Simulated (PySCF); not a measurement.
Predicted microwave data (PBE0/pcSseg-1 in PySCF (dipole) on a GFN2-xTB geometry, gas phase) for one isomer of C2H12SSi4:

| Property | Result |
| --- | --- |
| Rotational constants | A = 1367, B = 534.8, C = 457.7 MHz |
| Dipole components | \|μa\| = 1.16 D, \|μb\| = 1.80 D, \|μc\| = 0.09 D |
| Inertial defect | -210.38 u·Å² |
| κ | -0.83 |

Question: Which structure is it? (One computed conformer of each.)
A. `[CH2:1]=[CH:2][SiH2:3][SiH2:4][S:5][SiH2:6][SiH3:7]` with C1–C2–Si3–Si4 -5°, C2–Si3–Si4–S5 -172°, Si3–Si4–S5–Si6 59°, Si4–S5–Si6–Si7 45°
B. `[CH3:1][S:2][Si@@H:3]1[SiH2:4][SiH2:5][Si@H:6]1[CH3:7]` with C1–S2–Si3–Si4 49°, S2–Si3–Si4–Si5 -106°, Si3–Si4–Si5–Si6 -8°, Si4–Si5–Si6–C7 -103°, S2–Si3–Si6–Si5 105°
C. `[CH3:1][S:2][Si:3]1([CH3:4])[SiH2:5][SiH2:6][SiH2:7]1` with C1–S2–Si3–C4 178°
D. `[CH2:1]=[CH:2][S:3][SiH2:4][SiH2:5][SiH2:6][SiH3:7]` with C1–C2–S3–Si4 -2°, C2–S3–Si4–Si5 -174°, S3–Si4–Si5–Si6 40°, Si4–Si5–Si6–Si7 143°
E. `[CH3:1][S:2][Si@H:3]1[SiH2:4][Si@H:5]([CH3:6])[SiH2:7]1` with C1–S2–Si3–Si4 67°

Answer: A. It is C=C[SiH2][SiH2]S[SiH2][SiH3], an asymmetric top, point group C1. The candidates at the same level (rigid rotor, commonest isotopes):

| SMILES | A (MHz) | B (MHz) | C (MHz) | μa (D) | μb (D) | μc (D) | Δ (u·Å²) | point group | rotor |
| --- | --- | --- | --- | --- | --- | --- | --- | --- | --- |
| CS[Si@H]1[SiH2][Si@H](C)[SiH2]1 | 1826 | 597.9 | 505.4 | 1.03 | 1.15 | 0.85 | -121.99 | C1 | asymmetric top |
| C=CS[SiH2][SiH2][SiH2][SiH3] | 2567 | 344.3 | 320.3 | 0.28 | 0.78 | 0.57 | -87.06 | C1 | near-prolate asymmetric top |
| CS[Si]1(C)[SiH2][SiH2][SiH2]1 | 1256 | 712.6 | 692.4 | 0.73 | 0.02 | 0.05 | -381.77 | near Cs | – |
| CS[Si@@H]1[SiH2][SiH2][Si@H]1C | 1241 | 758.6 | 628.9 | 1.63 | 0.05 | 0.57 | -269.79 | C1 | asymmetric top |
| C=C[SiH2][SiH2]S[SiH2][SiH3] | 1367 | 534.8 | 457.7 | 1.16 | 1.80 | 0.09 | -210.38 | C1 | asymmetric top |

`CS[Si@H]1[SiH2][Si@H](C)[SiH2]1` has A 34 % too high; `C=CS[SiH2][SiH2][SiH2][SiH3]` has A 88 % too high; `CS[Si@@H]1[SiH2][SiH2][Si@H]1C` has B 42 % too high; `CS[Si]1(C)[SiH2][SiH2][SiH2]1` has C 51 % too high. No structure here is proved a minimum.

Time and hardware: 5 timed runs behind this (PBE0/pcSseg-1 NMR shielding; inputs of 19 atoms) took 44 to 81 s of wall time each (median 61 s), on one thread of Arm Neoverse N1 or Arm Neoverse V2. The hosts were shared, so the times are rough.
